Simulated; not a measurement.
`COC1OC(OC2OC(C)c3ccccc32)c2ccccc21`, 40 atoms. Hardware: 2 threads of AMD EPYC 7R13 on a shared host and a share (18 GiB) of an NVIDIA H100 80GB HBM3.

Correlated methods freeze 22 core orbitals. Single mean-field runs in def2-TZVP are fitted with def2-universal-jkfit.

(1) How many basis functions does each of these runs have, and roughly what does it cost? PBE with 50 % exact exchange/def2-SVP, charge 0 singlet, energy, from earlier orbitals; MP2/def2-SVP, charge 0 singlet, energy, from earlier orbitals; PBE0-D4/def2-TZVP, charge 0 triplet at the geometry of the charge 0 singlet, energy; PBE with 10 % exact exchange/def2-SVP, charge 0 singlet, energy, from earlier orbitals; PBE0-D4/def2-SVP, charge 0 singlet, energy, from earlier orbitals; PBE-D4/def2-TZVP, charge -1 doublet at the geometry of the charge 0 singlet, energy, from earlier orbitals; r2SCAN-D4/def2-TZVP, charge 0 singlet, energy and forces, from earlier orbitals; LC-ωPBE/def2-TZVP, charge 0 singlet, energy, from earlier orbitals; PBE-D4/def2-TZVP, charge 1 doublet at the geometry of the charge 0 singlet, energy, from earlier orbitals; PBE-D4/def2-TZVP, charge 0 singlet, energy, from earlier orbitals; PBE with 5 % exact exchange/def2-SVP, charge 0 singlet, energy, from earlier orbitals; ωB97M-V/def2-TZVP, charge 1 doublet at the geometry of the charge 0 singlet, energy, from earlier orbitals.

Results:

(1) Other jobs shared the machine, so times can vary by a factor of up to 3.

```json
{"run": "PBE with 50 % exact exchange/def2-SVP, charge 0 singlet, energy, from earlier orbitals", "functions": "398", "fitting or Cholesky vectors": "4748", "wall time": "4.7 s", "peak host memory (GiB)": "1.1"}
{"run": "PBE0-D4/def2-SVP, charge 0 singlet, energy, from earlier orbitals", "functions": "398", "fitting or Cholesky vectors": "4460", "wall time": "4.9 s", "peak host memory (GiB)": "1.1"}
{"run": "MP2/def2-SVP, charge 0 singlet, energy, from earlier orbitals", "functions": "398", "fitting or Cholesky vectors": "4075", "wall time": "7 s", "peak host memory (GiB)": "1"}
{"run": "PBE-D4/def2-TZVP, charge 0 singlet, energy, from earlier orbitals", "functions": "790", "fitting or Cholesky vectors": "1982", "wall time": "7.5 s", "peak host memory (GiB)": "1"}
{"run": "PBE with 10 % exact exchange/def2-SVP, charge 0 singlet, energy, from earlier orbitals", "functions": "398", "fitting or Cholesky vectors": "4460", "wall time": "8.5 s", "peak host memory (GiB)": "1.1"}
{"run": "LC-ωPBE/def2-TZVP, charge 0 singlet, energy, from earlier orbitals", "functions": "790", "fitting or Cholesky vectors": "1982", "wall time": "8.5 s", "peak host memory (GiB)": "1.1"}
{"run": "r2SCAN-D4/def2-TZVP, charge 0 singlet, energy and forces, from earlier orbitals", "functions": "790", "fitting or Cholesky vectors": "1982", "wall time": "9.5 s", "peak host memory (GiB)": "1.1"}
{"run": "PBE with 5 % exact exchange/def2-SVP, charge 0 singlet, energy, from earlier orbitals", "functions": "398", "fitting or Cholesky vectors": "4460", "wall time": "11 s", "peak host memory (GiB)": "1.1"}
{"run": "PBE-D4/def2-TZVP, charge 1 doublet at the geometry of the charge 0 singlet, energy, from earlier orbitals", "functions": "790", "fitting or Cholesky vectors": "1982", "wall time": "14 s", "peak host memory (GiB)": "1.4"}
{"run": "PBE0-D4/def2-TZVP, charge 0 triplet at the geometry of the charge 0 singlet, energy", "functions": "790", "fitting or Cholesky vectors": "1982", "wall time": "17 s", "peak host memory (GiB)": "1.4"}
{"run": "PBE-D4/def2-TZVP, charge -1 doublet at the geometry of the charge 0 singlet, energy, from earlier orbitals", "functions": "790", "fitting or Cholesky vectors": "1982", "wall time": "17 s", "peak host memory (GiB)": "1.4"}
{"run": "ωB97M-V/def2-TZVP, charge 1 doublet at the geometry of the charge 0 singlet, energy, from earlier orbitals", "functions": "790", "fitting or Cholesky vectors": "1982", "wall time": "51 s", "peak host memory (GiB)": "2"}
```
